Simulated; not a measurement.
Reactions of CH5GeI (`[CH3][GeH2][I]`).

Calculated with an electronic-structure code (gas phase, PBE0-D4/def2-TZVP geometries, no zero-point term in ΔE). CCSD(T)/CBS adds triple-zeta CCSD(T) − MP2 to the extrapolated MP2 energy (def2 sets, frozen cores). This one scheme is used for every species, atoms too. Open shells (•) are unrestricted, without spin–orbit coupling. Spin–orbit coupling would lower the free atoms: strongly for I. def2 core potentials past Kr. Bonds to Br, Ge, I are less sure, by a few kJ/mol each and by 10 to 20 or more in all where they break to atoms, as the def2 sets lack core-valence functions. Scalar relativity is left out up to krypton. Each species was taken in one conformer, which may not be the lowest.

(1) Order these by ΔE at CCSD(T)/CBS, lowest first. (Estimate.)
A. `[CH3][GeH2][I]` + HI → `[I][GeH2][I]` + CH₄
B. `[CH3][GeH2][I]` + `CB[SiH2]CC` → `C[BH][GeH2][CH3]` + `CC[SiH2]I`
C. `[CH3][GeH2][I]` + HCl → `[Cl][GeH2][I]` + CH₄
D. `[CH3][GeH2][I]` → `[CH2]` (triplet) + `[GeH3][I]`
E. `[CH3][GeH2][I]` + `C=N` → `C=[N][GeH2][CH3]` + HI
F. `[CH3][GeH2][I]` → `CI` + `[GeH2]`
G. `[CH3][GeH2][I]` + HBr → `[CH3][GeH2][Br]` + HI
H. `[CH3][GeH2][I]` → `[CH3][GeH2]`• + I•

Largest T1 diagnostic: 0.012, for `C=N`.

Results:

(1) A (-92.2 kJ/mol), C (-76.4 kJ/mol), B (-14.6 kJ/mol), G (+4.4 kJ/mol), E (+89.0 kJ/mol), F (+294.2 kJ/mol), H (+340.1 kJ/mol), D (+476.5 kJ/mol).

Wall times of runs on species here (2 to 16 atoms): PBE0-D4/def2-TZVP relaxation (18 runs), 0.65 to 78 s each; PBE0-D4/def2-TZVP vibrational analysis (14 runs), 1.5 to 96 s each. They ran on 2 to 4 threads of various AMD EPYC, Arm Neoverse and Intel Xeon processors (where recorded). Some hosts were shared, and the program was a development build.
